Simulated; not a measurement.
Values are calculated unless marked as measured or tabulated.
Question: Valence configurations of Mc (all share [Rn]). Level of theory: scalar-relativistic Kohn-Sham, SCAN, spin-polarised, spherical densities, finite nucleus; open shells are filled with parallel spins first (spin-orbit coupling, left out, can overturn this in heavy ions); meta-GGA in the generalised Kohn-Sham scheme; Fermi nuclear charge, rms radius 6.1 fm (estimated from 0.836 A^(1/3) + 0.57 fm) (a radial shooting solver on a logarithmic mesh with Libxc functionals). Order these by energy: 5f13 6d10 7s2 7p4; 5f14 6d9.5 7s2 7p3.5; 5f14 6d10 7p5; 5f14 6d10 7s1 7p4; 5f14 6d10 7s2 7p3; 5f12 6d10 7s2 7p5; 5f14 6d9 7s2 7p4; 5f14 6d8.5 7s1 7p5.5; 5f14 6d10 7s1.5 7p3.5; 5f14 6d9 7s1 7p5.

Answer: From the lowest, in eV above it: 5f14 6d10 7s2 7p3 0.000; 5f14 6d10 7s1.5 7p3.5 7.547; 5f14 6d9.5 7s2 7p3.5 9.644; 5f14 6d10 7s1 7p4 15.133; 5f14 6d9 7s2 7p4 19.478; 5f14 6d10 7p5 31.692; 5f14 6d9 7s1 7p5 35.700; 5f14 6d8.5 7s1 7p5.5 46.662; 5f13 6d10 7s2 7p4 114.35; 5f12 6d10 7s2 7p5 238.65. A standard periodic table (an extrapolation for this element) lists [Rn] 5f14 6d10 7s2 7p3 as the ground configuration; this level of theory agrees among the configurations tried. The energies are those of spherical high-spin densities, not of single terms.

Cost: 10 timed runs behind this needed 0.37 to 0.48 s of wall time each (median 0.42 s), on one thread (processor not recorded).
